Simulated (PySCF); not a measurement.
C₃H₈OSi, SMILES C1(C[SiH2]C1)O.

Coordinates come from a TPSSh-D3(BJ)/def2-SVP optimisation. One conformer was computed; it need not be the lowest.

Vertical ionisation energy (IE) and electron affinity (EA) in eV. Rows of orbital energies are one-electron estimates. Where ΔSCF, EOM or ADC give a negative EA the extra electron is unbound and the value depends on the basis.

| level | IE | EA |
|---|---|---|
| −ε(HOMO), −ε(LUMO), CAM-B3LYP/def2-TZVP (PySCF) | [?] | [?] |
| −ε(HOMO), −ε(LUMO), PBE/def2-TZVP (PySCF) | 6.06 | 0.40 |

### Question
Some entries are withheld; supply them. (The exact figures need the calculation; the answer reports its results.)

### Answer

- −ε(HOMO), −ε(LUMO), CAM-B3LYP/def2-TZVP (PySCF), IE: 8.96
- −ε(HOMO), −ε(LUMO), CAM-B3LYP/def2-TZVP (PySCF), EA: -1.31
